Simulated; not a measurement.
`CC1=CC(C)=[O+][B-](C)(C)O1` + `[NH]=[Mo](=[NH])([OH])[F]` → `CC1=CC(C)=[O+][B-](C)(F)O1` + `[CH3][Mo](=[NH])(=[NH])[OH]`  (redistribution)

Gas-phase electronic energies from the program, PBE0-D4/def2-TZVP geometries. CCSD(T)/CBS is the MP2 limit (def2-TZVPP, def2-QZVPP) plus CCSD(T) − MP2 in def2-TZVPP, frozen cores. DFT in def2-TZVPP. B3LYP here is the variant with VWN-RPA as its local correlation; programs differ in this. HSE06 is defined as in plane-wave codes. Elements past krypton have def2 core potentials. For Mo outer-core shells are correlated without core-valence functions, which leaves a few kJ/mol of doubt a bond. Each species was taken in one conformer, which may not be the lowest.

`CC1=CC(C)=[O+][B-](C)(C)O1`:

```xyz
23

C     2.899    0.397   -0.526
C     1.471    0.089   -0.243
C     1.093   -0.983    0.560
C    -0.248   -1.356    0.575
C    -0.704   -2.632    1.190
O    -1.155   -0.652    0.027
B    -0.878    0.806   -0.422
C    -1.084    1.766    0.841
C    -1.746    1.101   -1.722
O     0.620    0.840   -0.819
H     3.058    0.404   -1.607
H     3.572   -0.319   -0.059
H     3.125    1.403   -0.162
H     1.840   -1.609    1.023
H     0.125   -3.216    1.584
H    -1.246   -3.217    0.444
H    -1.409   -2.407    1.995
H    -0.857    2.805    0.582
H    -0.451    1.497    1.696
H    -2.122    1.740    1.185
H    -1.550    2.107   -2.105
H    -2.816    1.042   -1.503
H    -1.537    0.394   -2.532
```

`[NH]=[Mo](=[NH])([OH])[F]`:

Cartesian coordinates in Å:
```
N 0.263 -1.447 0.306
Mo -0.159 0.222 0.325
N 1.156 1.163 -0.255
O -1.602 0.486 -0.856
F -0.539 0.721 2.079
H 0.916 -2.201 0.139
H 2.090 1.326 -0.604
H -2.126 -0.270 -1.135
```

`CC1=CC(C)=[O+][B-](C)(F)O1`:

Cartesian coordinates in Å:
```
C -2.060 -1.593 -1.140
C -0.935 -0.784 -0.603
C -0.540 0.415 -1.182
C 0.404 1.191 -0.520
C 0.757 2.564 -0.967
O 0.998 0.784 0.534
B 0.953 -0.686 0.955
C 1.052 -0.818 2.528
F 1.938 -1.323 0.224
O -0.378 -1.246 0.449
H -1.675 -2.565 -1.459
H -2.552 -1.104 -1.979
H -2.784 -1.781 -0.344
H -1.036 0.788 -2.064
H 0.154 2.887 -1.814
H 1.815 2.583 -1.244
H 0.631 3.259 -0.135
H 1.011 -1.869 2.829
H 0.244 -0.292 3.043
H 2.000 -0.410 2.889
```

`[CH3][Mo](=[NH])(=[NH])[OH]`:

Z-matrix (Å, degrees):
```
C
Mo 1 2.112
H 1 1.093 2 108.8
H 1 1.090 2 111.8 3 -120.4
H 1 1.094 2 108.3 3 119.5
N 2 1.725 1 103.8 3 178.3
N 2 1.727 1 104.0 3 60.9
O 2 1.892 1 110.8 3 -61.0
H 6 1.010 2 156.5 1 -120.3
H 7 1.011 2 151.7 1 115.4
H 8 0.960 2 121.6 1 107.6
```

Question: Is it downhill or uphill in electronic energy at CCSD(T)/CBS, and by how much? (Best estimate.)

Answer: Computed: Downhill: ΔE = -31.2 kJ/mol.

Question: What do these levels give: B3LYP-D4, HSE06, CAM-B3LYP, MP2/def2-TZVPP, CCSD(T)/def2-TZVPP, MP2/CBS(def2)? (Best estimate.)

Answer: the program gave: B3LYP-D4 -22.8, HSE06 -25.4, CAM-B3LYP -25.8, MP2/def2-TZVPP -29.4, CCSD(T)/def2-TZVPP -33.6, MP2/CBS(def2) -27.0 kJ/mol.

Largest T1 diagnostic among the species: 0.022, so the coupled-cluster value is less sure than usual.

The D4 term adds +3.3 kJ/mol with B3LYP and +2.1 kJ/mol with PBE0; it sums over pairs of atoms, weighted by their polarisabilities, and B3LYP, whose exchange is more repulsive, gets the larger term. In def2-TZVPP, CCSD(T) changes the Hartree–Fock value by +12.4 kJ/mol (the triples alone add +3.9 kJ/mol) and MP2 changes it by +16.7 kJ/mol.

Wall times of runs on species here (8 to 23 atoms): PBE0-D4/def2-TZVPP single point (4 runs), 1.3 to 2.9 s each on 4 threads, plus one NVIDIA H100 GPU for 2 of the runs; B3LYP-D4/def2-TZVPP single point (4 runs), 1.9 to 5.5 s each on 4 threads, plus one NVIDIA H100 GPU for 2 of the runs; MP2/def2-QZVPP single point (4 runs), 6.5 to 22 s each on 4 threads, plus one NVIDIA H100 GPU for 2 of the runs; PBE0-D4/def2-TZVP relaxation (4 runs), 12 to 36 s each on 4 threads, plus one NVIDIA H100 GPU for 2 of the runs; CCSD(T)/def2-TZVPP single point (4 runs), 34 s to 5.3 min each on 4 threads, plus one NVIDIA H100 GPU for 2 of the runs; PBE0-D4/def2-TZVP vibrational analysis (2 runs), 51 s to 2.3 min each on 4 threads. They ran on various AMD EPYC, Arm Neoverse and Intel Xeon processors. The hosts and some GPUs were shared, so the times are rough. The program was a development build.
